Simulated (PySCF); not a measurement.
**Lr⁹⁷⁺ (lawrencium, charge +97) across methods**

[He] 2s2 2p2, high-spin 3P determinant. All numbers are calculated (PySCF 2.14, the spin-free X2C one-electron Hamiltonian (Gaussian nucleus), in an even-tempered Gaussian basis (17 s from 95 bohr⁻², ratio 2.2; 13 p from 120 bohr⁻², ratio 2.2; 5 d from 450 bohr⁻², ratio 2.4; 5 f from 670 bohr⁻², ratio 2.4; 4 g from 1000 bohr⁻², ratio 2.4)).

```tsv
method	E (hartree)	mean ε 2s α (eV)	mean ε 2s β (eV)	mean ε 2p α (eV)	Σ⟨r²⟩ (bohr²)	⟨S²⟩
UHF	-18543.54861	-42353.9	-42149.7	-36489.6	0.01004	2.000
LDA	-18530.38	-42024.2	-41916.5	-36215.4	0.01005	2.000
PBEsol	-18542.13	-42043.8	-41936.7	-36223.9	0.01005	2.000
PBE0	-18548.08	-42131.8	-42001.8	-36296.3	0.01004	2.000
BHandHLYP	-18547.32	-42207.8	-42053.2	-36362.8	0.01004	2.000
PBE	-18549.55	-42057.4	-41951.8	-36231.6	0.01004	2.000
r2SCAN	-18547.42	-42092.3	-41963.8	-36262.3	0.01004	2.000
```

Spin-orbit coupling is strong in this species (close to jj coupling), so the high-spin LS determinant is a model state, not a physical level.
